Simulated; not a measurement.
Neutral bismuth, 83 electrons, occupied as [Xe] 4f14 5d9.5 6s2 6p3 7s0.5 (fractional occupations, a model configuration).

Calculated with a radial shooting solver on a logarithmic mesh with Libxc functionals: Dirac Kohn-Sham, BLYP, spin-unpolarised, spherical densities, finite nucleus; open shells fill j = l - 1/2 first; Fermi nuclear charge, rms radius 5.5211 fm.

Energy parts (hartree):
part                       energy
total                 -21575.5694
kinetic                25202.0034
electron-nucleus      -54663.7454
Hartree                 8285.5898
exchange-correlation    -399.4171

Orbitals (lengths in bohr, moments of r in powers of bohr; r(max) is where P^2 peaks; r(90%) holds 90 % of the orbital's charge):
orbital  occ.  eigenvalue (hartree)  r(90%)    r(max)       <r^4>   <1/r>
1s1/2       2             -3324.465  0.0290  0.009661   3.333e-07   103.2
2s1/2       2             -596.9552   0.103   0.05643  0.00004750   25.57
2p1/2       2             -573.8577  0.0902   0.04118  0.00002789   25.54
2p3/2       4             -488.5985   0.102   0.04901  0.00004564   20.24
3s1/2       2             -144.1803   0.252    0.1588    0.001711   9.375
3p1/2       2             -133.6747   0.244    0.1478    0.001478   9.290
3p3/2       4             -114.5861   0.266    0.1636    0.002121   7.903
3d3/2       4             -97.25814   0.240    0.1269    0.001385   7.804
3d5/2       6             -93.21032   0.247    0.1312    0.001542   7.498
4s1/2       2             -33.18645   0.541    0.3564     0.03718   3.987
4p1/2       2             -28.60621   0.548    0.3536     0.03903   3.879
4p3/2       4             -23.90060   0.598    0.3855     0.05508   3.399
4d3/2       4             -16.42348   0.620    0.3762     0.06287   3.204
4d5/2       6             -15.54514   0.635    0.3859     0.06959   3.096
4f5/2       6              -5.84049   0.693    0.3398      0.1012   2.766
4f7/2       8              -5.63863   0.703    0.3442      0.1069   2.725
5s1/2       2              -5.91007    1.18    0.7712      0.8560   1.672
5p1/2       2              -4.31656    1.27    0.8062       1.139   1.552
5p3/2       4              -3.40387    1.40    0.8821       1.682   1.376
5d3/2       4              -1.17175    1.80     1.013       4.620   1.098
5d5/2     5.5              -1.05918    1.87     1.043       5.364   1.057
6s1/2       2              -0.60322    3.10     1.850       40.45  0.6069
6p1/2       2              -0.27921    3.96     2.174       107.3  0.4865
6p3/2       1              -0.19919    4.60     2.472       196.4  0.4177
7s1/2     0.5              -0.04686    10.7     5.862        5523  0.1758

The highest occupied level is 7s1/2 at -1.275 eV. The electron density at the nucleus is 2.97e+06 e/bohr^3.

Cost: the calculation behind this needed 0.21 s of wall time on one thread (processor not recorded).
